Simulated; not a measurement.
All-electron atom: Rh3+ in [Kr] 4d5.5 5d0.5 (fractional occupations, a model configuration). Calculated with a radial shooting solver on a logarithmic mesh with Libxc functionals: scalar-relativistic Kohn-Sham, PBEsol, spin-polarised, spherical densities, finite nucleus; open shells are filled with parallel spins first (spin-orbit coupling, left out, can overturn this in heavy ions); Fermi nuclear charge, rms radius 4.4945 fm.

Radial electron density D(r) = 4 pi r^2 rho(r):

```
   r/bohr * D(r) (the largest magnitude, 71.3, reaches the edge; | marks zero)
 0.004912 |           *
 0.005672 |             *
 0.006604 |                *
 0.007626 |                    *
 0.008808 |                        *
  0.01025 |                            *
  0.01184 |                                *
  0.01379 |                                    *
  0.01592 |                                       *
  0.01853 |                                          *
   0.0214 |                                           *
  0.02492 |                                           *
  0.02878 |                                          *
   0.0335 |                                        *
  0.03869 |                                      *
  0.04504 |                                     *
  0.05202 |                                      *
  0.06008 |                                         *
  0.06994 |                                             *
  0.08077 |                                                  *
  0.09403 |                                                      *
   0.1086 |                                                      *
   0.1264 |                                                  *
    0.146 |                                            *
     0.17 |                                      *
   0.1963 |                                   *
   0.2285 |                                     *
   0.2639 |                                        *
   0.3048 |                                           *
   0.3548 |                                        *
   0.4098 |                                 *
    0.477 |                       *
   0.5509 |               *
   0.6414 |           *
   0.7407 |          *
   0.8623 |           *
   0.9959 |           *
    1.159 |         *
    1.339 |      *
    1.559 |   *
      1.8 | *
    2.079 |*
     2.42 |*
    2.795 *
    3.254 *
    3.758 *
    4.375 *
    5.052 *
    5.882 *
    6.793 *
    7.908 *
    9.133 *
```

D(r) has 4 maxima, at r = 0.0230, 0.101, 0.307, 0.905 bohr, and minima at 0.0454, 0.199, 0.717 bohr, inside which lie 2.01, 11.11, 29.15 electrons.

Timing: the calculation behind this took 0.19 s on one thread of Arm Neoverse V2. The host was shared with other jobs.
